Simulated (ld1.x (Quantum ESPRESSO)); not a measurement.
Scattering properties, TM potential for americium (Am)

* Element: Am
* Generator: ld1.x (Quantum ESPRESSO) 7.5
* Type: norm-conserving Troullier–Martins (Kleinman–Bylander form)
* Functional: PBE
* Relativity: scalar-relativistic
* Frozen core: [Xe] 4f14 5d10 5f7
* Valence charge: 10
* Reference configuration: 6s2 6p6 6d0 7s0.5 7p0 (charge +1.5)
* Partial waves: 6s (bound): rc 1.35 bohr; 6p (bound): rc 1.95 bohr; 6d (bound, empty): rc 3.05 bohr
* Local potential: all-electron potential smoothed inside 1.85 bohr (lloc = -1)
* Core correction: a·sin(br)/r model core inside 0.65 bohr

Occupied shells without a wave of their own: 7s. They enter only through the test configuration that unscreens the potential, and ld1.x also counts them in the model core charge.

The phase is arctan(r·u′/u) with u = r·R(r), unwrapped; energies in Ry, scanned from -6 to 5 Ry. A pole is an energy at which the radial function vanishes at the test radius. The pseudo phase is shifted by a multiple of π to meet the all-electron one at the reference energy, and phase errors are pseudo minus all-electron; the curves can meet again beyond the range given. Levels narrower than the energy grid can be missing from the lists of poles.

```tsv
channel	radius (bohr)	reference energy (Ry)	poles, all-electron	poles, pseudo	unbroken range about the reference energy with phases within 0.05 rad	phase error 1 Ry above the reference energy (rad)
s	3.29	-4.46	-4.44, 0.84	-4.45, 0.75, 3.30	below 2.0	-0.000
p	3.29	-2.41	-2.30, 2.37	-2.30, 2.04	below -0.3	-0.002
d	3.29	-0.72	-0.07, 4.70	-0.08, 3.74	below 1.2	-0.005
```

ld1.x takes every shell without a wave as core, so the model core holds the 7s electrons as well and exchange and correlation see them twice. This cancels in the reference configuration, but the file is broken for other ones, and its errors say nothing about a proper core correction.

Phases in the s channel:

```tsv
E (Ry)	all-electron	pseudo
-6.00	1.427	1.427
-5.74	1.422	1.422
-5.48	1.416	1.416
-5.22	1.409	1.409
-4.96	1.400	1.400
-4.70	1.381	1.381
-4.44	-1.605	-1.605
-4.18	-1.734	-1.734
-3.92	-1.751	-1.751
-3.66	-1.764	-1.764
-3.40	-1.778	-1.778
-3.14	-1.794	-1.794
-2.88	-1.813	-1.813
-2.62	-1.836	-1.837
-2.36	-1.867	-1.867
-2.10	-1.909	-1.910
-1.84	-1.972	-1.972
-1.58	-2.073	-2.075
-1.32	-2.265	-2.272
-1.06	-2.701	-2.724
-0.80	-3.540	-3.580
-0.54	-4.144	-4.168
-0.28	-4.403	-4.418
-0.02	-4.532	-4.544
0.24	-4.609	-4.620
0.50	-4.662	-4.673
0.76	-4.702	-4.714
1.02	-4.735	-4.748
1.28	-4.764	-4.781
1.54	-4.792	-4.816
1.80	-4.821	-4.856
2.06	-4.853	-4.913
2.32	-4.890	-5.015
2.58	-4.939	-5.336
2.84	-5.009	-7.148
3.10	-5.122	-7.730
3.36	-5.339	-7.883
3.62	-5.846	-7.989
3.88	-6.721	-8.117
4.14	-7.251	-8.362
4.40	-7.475	-9.093
4.66	-7.589	-10.189
4.92	-7.657	-10.576
```

Cost: the calculation behind this took 4.2 s (wall time) on one thread (processor not recorded).
